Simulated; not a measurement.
System: H₂SiOI, charge 0, doublet. H2SiOI (SMILES O[SiH]I, doublet).
B3LYP-D3(BJ)/def2-TZVP minimum from the program:
```
Si
O 1 1.6476
H 2 0.9621 1 118.52
H 1 1.4881 2 104.44 3 -168.40
I 1 2.4851 4 108.62 2 -119.20
```
Charge 0, spin multiplicity 2.

Total energies in hartree. Radicals and triplets start from unrestricted determinants; spin-orbit coupling is neglected. Cores are frozen in correlated methods (noble-gas shells, and filled d and f shells in the p block). Past Kr the def2 sets carry scalar-relativistic core potentials. Where a partner has so few electrons that a lower coupled-cluster level is exact, that level stands in. Spin-orbit terms, left out, reach several kcal/mol for Br and I, and more for heavier atoms.

```csv
species,HF/def2-TZVPP,CCSD(T)/def2-TZVPP,HF/def2-QZVPP,CCSD(T)/def2-QZVPP,CCSD(T)/def2-SVP,CCSDT(Q)/def2-SVP
"1: H2SiOI (SMILES O[SiH]I, doublet)",-661.71959,-662.24363,-661.73377,-662.30544,-661.89923,-661.90110
2: Si (triplet),-288.85084,-288.92770,-288.85873,-288.93839,-288.81556,-288.81596
3: O (triplet),-74.81563,-74.97674,-74.81863,-74.99407,-74.83747,-74.83766
4: I (doublet),-296.65857,-296.79430,-296.65973,-296.81374,-296.74085,-296.74112
5: H (doublet),-0.49981,-0.49981,-0.49998,-0.49998,-0.49928,-0.49928
```

Problem. Work out the atomisation energy (electronic, to ground-state atoms) in kJ/mol: take Hartree-Fock from def2-QZVPP, extrapolate the CCSD(T) correlation energy as X^-3 (X = 3, 4), and add CCSDT(Q) - CCSD(T) in def2-SVP. 1 hartree = 2625.5 kJ/mol.

Solution. 
Species 1: correlation (64·(-0.57167) - 27·(-0.52404))/37 = -0.60643; step -0.00187; E1 = -661.73377 + (-0.60643) + (-0.00187) = -662.34207
Species 2: correlation (64·(-0.07966) - 27·(-0.07686))/37 = -0.08170; step -0.00040; E2 = -288.85873 + (-0.08170) + (-0.00040) = -288.94083
Species 3: correlation (64·(-0.17544) - 27·(-0.16111))/37 = -0.18590; step -0.00019; E3 = -74.81863 + (-0.18590) + (-0.00019) = -75.00472
Species 4: correlation (64·(-0.15401) - 27·(-0.13573))/37 = -0.16735; step -0.00027; E4 = -296.65973 + (-0.16735) + (-0.00027) = -296.82735
Species 5: correlation (64·(0.00000) - 27·(0.00000))/37 = 0.00000; step +0.00000; E5 = -0.49998 + (0.00000) + (+0.00000) = -0.49998
-1·E1 +1·E2 +1·E3 +1·E4 +2·E5 = 0.56921 hartree = 1494.5 kJ/mol.
